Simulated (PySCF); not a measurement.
Compounds:
1. SMILES C=P(C)(C)C1CC1, C$_{6}$H$_{13}$P
2. `Cn1ncc(C#N)n1`, C$_{4}$H$_{4}$N$_{4}$
3. `N#CC1=C[SiH2][C@@H]1F`, C$_{4}$H$_{4}$FNSi
4. SMILES Cc1pccpc1C(C)C, C$_{8}$H$_{12}$P$_{2}$
5. `[SiH3]C1=CC=C(C)P1C#C`, C$_{7}$H$_{9}$PSi
6. carbon tetrachloride (ClC(Cl)(Cl)Cl, CCl$_{4}$)

Level of theory: PBE0/pcSseg-1 with gauge-including orbitals, GFN2-xTB geometry, in PySCF (isolated molecule, no relativistic terms, single conformer, rapidly exchanging positions averaged).

δ = σ(ref) − σ, references computed at the same level: 1H (σref 31.72), 13C (σref 186.93) vs TMS. Shifts are as computed. Against solution values, carbons near 30 ppm lie about +3 ppm off and those near 130 ppm about +5 ppm; carbons on Cl a further +6 ppm. Of 1211 compounds with measured shifts, 218 miss one by over three times the rms of a fit or turn the order of signals round; such compounds aren't used in these exercises. Carbons bonded to Cl come out too deshielded.

Problem. Which show a 13C signal below 10 ppm?

Solution. 1 (1.0, -9.9: three-membered-ring carbon, carbon double-bonded to a heavier main-group atom).

Problem. Which show a 1H signal between 6.5 and 9 ppm from a carbon-bound hydrogen?

Solution. 2 (7.99: hydrogen on an aromatic CH next to a ring nitrogen); 3 (7.43: hydrogen on an alkene CH); 5 (7.41, 6.89: hydrogen on a unsaturated ring CH).

Problem. Which show a 1H signal above 9 ppm from a carbon-bound hydrogen?

Solution. 4 (9.71, 9.48: hydrogen on an aromatic CH).

Problem. Which give exactly 1 13C signal?

Solution. 6 (δ 136.9).

Time and hardware: 6 timed runs behind this (PBE0/pcSseg-1 NMR shielding; inputs of 5 to 22 atoms) took 5.3 s to 2.7 min of wall time each (median 29 s), on one thread of Arm Neoverse V1 (where recorded). Some hosts were shared with other jobs, which can slow a run.
